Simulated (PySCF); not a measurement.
Screening by computed properties: pick the candidate that meets the target.

Each SMILES stands for a single optimised conformer of the isolated species, non-relativistic unless stated; the electronic structure was computed with PySCF and density fitting.

Dipoles, sizes and rotational constants follow the conformer. The torsions of the flexible species, by atom-mapped SMILES:
- `[CH2:1]=[CH:2][c:3]1[n:4][nH:5][n:6][c:7]1[SiH3:8]`: C1–C2–C3–N4 -1°
- `[CH2:1]=[CH:2][n:3]1[n:4][n:5][cH:6][c:7]1[SiH3:8]`: C1–C2–N3–N4 0°
- `[Cl:1][SiH2:2][CH2:3][CH:4]1[CH2:5][CH2:6]1`: Cl1–Si2–C3–C4 62°, Si2–C3–C4–C5 82°

Question: Wanted: electronic spatial extent ⟨r²⟩ about the centre of nuclear charge below 1170 bohr² (PBE0/def2-SVPD) and HOMO energy below -6.96 eV (PBE0/def2-SVPD), at GFN2-xTB geometries. Which candidate meets both?
A. `C=Cn1nncc1[SiH3]`
B. `[SiH3][C@H]1C[C@H](Cl)C1`
C. `C=Cc1n[nH]nc1[SiH3]`
D. `Cc1nnnc(c1)[SiH3]`

Answer: A. Computed values:
```csv
species,electronic spatial extent ⟨r²⟩ about the centre of nuclear charge,HOMO energy
C=Cn1nncc1[SiH3],1165 bohr²,-7.41 eV
[SiH3][C@H]1C[C@H](Cl)C1,1177 bohr²,-8.10 eV
C=Cc1n[nH]nc1[SiH3],1210 bohr²,-7.02 eV
Cc1nnnc(c1)[SiH3],1272 bohr²,-6.90 eV
```

Question: Wanted: static isotropic polarisability above 94 au (PBE0/def2-SVPD) and lowest singlet excitation below 7 eV (TDDFT PBE0/def2-SVPD), at GFN2-xTB geometries. Which candidate meets both?
A. `C=Cc1n[nH]nc1[SiH3]`
B. `CC1=CC([SiH3])=NN=N1`
C. `Cl[SiH2]CC1CC1`
D. `C1[C@H](C[C@@H]1[SiH3])Cl`

Answer: A. Computed values:
```
                  species  static isotropic polarisability  lowest singlet excitation
           Cl[SiH2]CC1CC1                          84.4 au                    6.90 eV
C1[C@H](C[C@@H]1[SiH3])Cl                          86.6 au                    7.05 eV
     CC1=CC([SiH3])=NN=N1                          93.1 au                    3.34 eV
      C=Cc1n[nH]nc1[SiH3]                          95.7 au                    5.35 eV
```

Question: Wanted: dipole moment above 1.7 D (PBE0/def2-SVPD) and HOMO–LUMO gap below 7 eV (PBE0/def2-SVPD), at GFN2-xTB geometries. Which candidate meets both?
A. `Cl[SiH2]CC1CC1`
B. `C1[C@H](C[C@@H]1[SiH3])Cl`
C. `CC1=CC([SiH3])=NN=N1`
D. `C=Cc1n[nH]nc1[SiH3]`

Answer: C. Computed values:
```csv
species,dipole moment,HOMO–LUMO gap
C=Cc1n[nH]nc1[SiH3],0.36 D,5.91 eV
Cl[SiH2]CC1CC1,1.64 D,8.07 eV
C1[C@H](C[C@@H]1[SiH3])Cl,1.82 D,8.32 eV
CC1=CC([SiH3])=NN=N1,4.98 D,5.03 eV
```

Timing: 5 timed runs behind this (TDDFT PBE0/def2-SVPD; inputs of 15 atoms) took 32 s to 1.8 min of wall time each (median 35 s), on one thread of various Arm Neoverse and Intel Xeon processors (where recorded). Some hosts were shared with other jobs.
